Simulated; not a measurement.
Reactions of C2H7ClSSi (`C[SiH](S)CCl`).

Gas-phase electronic energies from the program, PBE0-D4/def2-TZVP geometries. CCSD(T)/CBS adds triple-zeta CCSD(T) − MP2 to the extrapolated MP2 energy (def2 sets, frozen cores). This one scheme is used for every species. Functionals use def2-TZVPP. One conformer a species, not always the lowest.

```csv
reaction,CCSD(T)/CBS(def2) (kJ/mol)
`C[SiH](S)CCl` + `OC(O)CF` → `O[SiH](S)CCl` + `CC(O)CF`,?
`C[SiH](S)CCl` + H–F → `C[SiH](S)CF` + HCl,?
`C[SiH](S)CCl` → `CCCl` + `[SiH]S`,199
`C[SiH](S)CCl` + `CN[SiH2][SiH3]` → `CN[SiH](C)S` + `[SiH3][SiH2]CCl`,-9
`C[SiH](S)CCl` + NH₃ → `N[SiH](S)CCl` + CH₄,-62
`C[SiH](S)CCl` + HCl → `S[SiH](Cl)CCl` + CH₄,-101
`C[SiH](S)CCl` + CH₃SH → `CS[SiH](C)S` + `CCl`,-71
`C[SiH](S)CCl` + H₂S → `C[SiH](S)S` + `CCl`,-67
`C[SiH](S)CCl` → `CCS[SiH2]Cl`,-73
`C[SiH](S)CCl` + H–F → `C[SiH](F)CCl` + H₂S,?
```

Question: Fill in the missing values. (An estimate is asked.)

Answer: The calculation gave: `C[SiH](S)CCl` + `OC(O)CF` → `O[SiH](S)CCl` + `CC(O)CF`: -117.0 kJ/mol; `C[SiH](S)CCl` + H–F → `C[SiH](S)CF` + HCl: +45.8 kJ/mol; `C[SiH](S)CCl` + H–F → `C[SiH](F)CCl` + H₂S: -76.1 kJ/mol.

Largest T1 diagnostic: 0.016, for `[SiH]S`.

Wall-clock times of runs on species here (2 to 14 atoms): PBE0-D4/def2-TZVPP single point (23 runs), 0.15 to 7 s each; CCSD(T)/def2-TZVPP single point (23 runs), 0.25 s to 14 min each. They ran on 2 to 4 threads of various AMD EPYC, Arm Neoverse and Intel Xeon processors (where recorded). Some hosts were shared, and the program was a development build.
